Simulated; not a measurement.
Reactions of `[CH3][AlH][GeH2][CH3]`.

Program: an electronic-structure code. Geometries: PBE0-D4/def2-TZVP. ΔE: electronic, gas phase. CBS: MP2 limit from def2 TZ/QZ plus the TZ coupled-cluster correction, frozen cores. This one scheme is used for every species. DFT in def2-TZVPP. B3LYP here is the variant with VWN-RPA as its local correlation; programs differ in this. For Ge, Se, Ti outer-core shells are correlated without core-valence functions, which leaves a few kJ/mol of doubt a bond. Scalar relativity is left out up to krypton. One conformer a species, not always the lowest.

```
                                                                                              reaction  CCSD(T)/CBS(def2) (eV)
                        `[CH3][AlH][GeH2][CH3]` + `CCB[SeH]` → `CC[BH][AlH][CH3]` + `[CH3][GeH2][SeH]`                       ?
`[CH3][AlH][GeH2][CH3]` + `[OH][Ti]([SH])([Cl])[Cl]` → `C[O][Ti]([SH])([Cl])[Cl]` + `[CH3][AlH][GeH3]`                    0.56
      `[CH3][AlH][GeH2][CH3]` + `[CH3][GeH]([OH])[SeH]` → `C[O][GeH]([CH3])[SeH]` + `[CH3][AlH][GeH3]`                    0.85
                                `[CH3][AlH][GeH2][CH3]` + `OC=S` → `[CH3][GeH2][O]C=S` + `[CH3][AlH2]`                   -0.14
```

Fill in the missing values. (Best estimate.)

The calculation gave: `[CH3][AlH][GeH2][CH3]` + `CCB[SeH]` → `CC[BH][AlH][CH3]` + `[CH3][GeH2][SeH]`: +0.98 eV.

Largest T1 diagnostic: 0.026, for `[OH][Ti]([SH])([Cl])[Cl]`, so its coupled-cluster energy is less sure.

Wall-clock times of runs on species here (5 to 15 atoms): PBE0-D4/def2-TZVPP single point (12 runs), 1.2 to 15 s each on 2 to 4 threads, plus one NVIDIA H100 GPU for 2 of the runs; CCSD(T)/def2-TZVPP single point (12 runs), 5 s to 19 min each on 2 to 4 threads, plus one NVIDIA H100 GPU for 2 of the runs. They ran on various AMD EPYC, Arm Neoverse and Intel Xeon processors (where recorded). Some hosts and some GPUs were shared, so the times are rough. The program was a development build.
